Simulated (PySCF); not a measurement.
These 6 structures share the formula C8H9F. Computed with PBE0-D3(BJ)/def2-SVP geometry optimisation, gas phase (PySCF 2.14.0). One conformer each; no zero-point energy, no entropy. No frequencies were run at this level. Point groups hold within 0.08 Å.

Question: Order them by energy at this level, lowest first, and give relative energies in kcal/mol.
A. `[F:1][CH2:2][C:3]1=[CH:4][CH:5]=[CH:6][C:7]12[CH2:8][CH2:9]2` with F1–C2–C3–C4 122°
B. `[CH2:1]=[CH:2]/[CH:3]=[CH:4]/[CH:5]=[CH:6]/[CH:7]=[CH:8]/[F:9]` with C1–C2–C3–C4 180°, C3–C4–C5–C6 180°, C5–C6–C7–C8 180°
C. `CC1=C[C@@]2(C=C1)C[C@H]2F`
D. `[CH3:1][CH2:2][c:3]1[cH:4][cH:5][c:6]([F:7])[cH:8][cH:9]1` with C1–C2–C3–C4 89° (1-ethyl-4-fluorobenzene)
E. `[CH3:1][C@@H:2]([F:3])[c:4]1[cH:5][cH:6][cH:7][cH:8][cH:9]1` with C1–C2–C4–C5 82° (PhCHFCH3)
F. 5-fluoro-m-xylene (`Cc1cc(C)cc(F)c1`)

Answer: F (0.0), D (3.1), E (3.8), A (45.4), C (45.7), B (59.4).

As drawn, the lowest has an aromatic ring, which the highest lacks; the highest has a C=C bond outside aromatic rings, which the lowest lacks. Neighbours under 2.5 kcal/mol apart (CCc1ccc(F)cc1 and C[C@@H](F)c1ccccc1; FCC1=CC=CC12CC2 and CC1=C[C@@]2(C=C1)C[C@H]2F) can change places with a better method, another conformer or zero-point energy.

| SMILES | E (Eh) | E rel (kcal/mol) | dipole (D) | point group | A, B, C (MHz) |
| --- | --- | --- | --- | --- | --- |
| Cc1cc(C)cc(F)c1 | -409.37172 | 0.0 | 1.77 | near C2 | 1760, 1747, 886.5 |
| CCc1ccc(F)cc1 | -409.36673 | 3.1 | 1.75 | Cs | 4436, 929.9, 825.1 |
| C[C@@H](F)c1ccccc1 | -409.36567 | 3.8 | 1.60 | C1 | 3474, 1128, 949.1 |
| FCC1=CC=CC12CC2 | -409.29943 | 45.4 | 1.42 | C1 | 2370, 1645, 1101 |
| CC1=C[C@@]2(C=C1)C[C@H]2F | -409.29896 | 45.7 | 1.29 | C1 | 3334, 1145, 966.3 |
| C=C/C=C/C=C/C=C/F | -409.27712 | 59.4 | 0.95 | Cs | 18153, 376.3, 368.7 |

As an exercise, what shares would exp(−E/RT) give at 2000 K from these electronic energies alone (no entropy, no degeneracies)?

RT = 3.974 kcal/mol: Cc1cc(C)cc(F)c1 54.3 %, CCc1ccc(F)cc1 24.7 %, C[C@@H](F)c1ccccc1 20.9 %, FCC1=CC=CC12CC2 under 0.1 %, CC1=C[C@@]2(C=C1)C[C@H]2F under 0.1 %, C=C/C=C/C=C/C=C/F under 0.1 %.

Cost: 6 timed runs behind this (PBE0-D3(BJ)/def2-SVP geometry optimisation; inputs of 18 atoms) took 64 s to 2.2 min of wall time each (median 1.7 min), on one thread of Arm Neoverse N1 or Arm Neoverse V1 (where recorded). Some hosts were shared, so the times are rough.
